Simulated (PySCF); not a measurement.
C2H3S, doublet, at a GFN2-xTB geometry.

Here is a job for PySCF.
```python
from pyscf import gto, scf, dft

mol = gto.M(
    atom='''
C     0.05294100   -0.72357840   -0.77568242
S    -0.04899591   -0.07457410    0.80861060
C    -0.03531601    0.72953333   -0.83481913
H     0.83595114   -1.37166937   -1.11628781
H     0.82720979    1.35163118   -1.06004096
H    -0.98497645    1.17749431   -1.09843144
''',
    basis='6-31g**',
    spin=1,
    verbose=4,
)

mf = dft.UKS(mol)
mf.xc = 'm06l'
mf.kernel()
mf.analyze()
```

Problem. What does this run give for the total energy, dipole moment, number of basis functions, nuclear repulsion energy, HOMO energy, <S^2>?

Solution. 
The total energy is -476.0875 Eh, the dipole moment comes out as 1.41 D and the number of basis functions is 61. The nuclear repulsion energy comes out as 94.4035 Eh and the HOMO energy comes out as -4.59 eV. The <S^2> is 0.754.

These values belong to the state on which the SCF converged, which isn't shown to be the lowest.
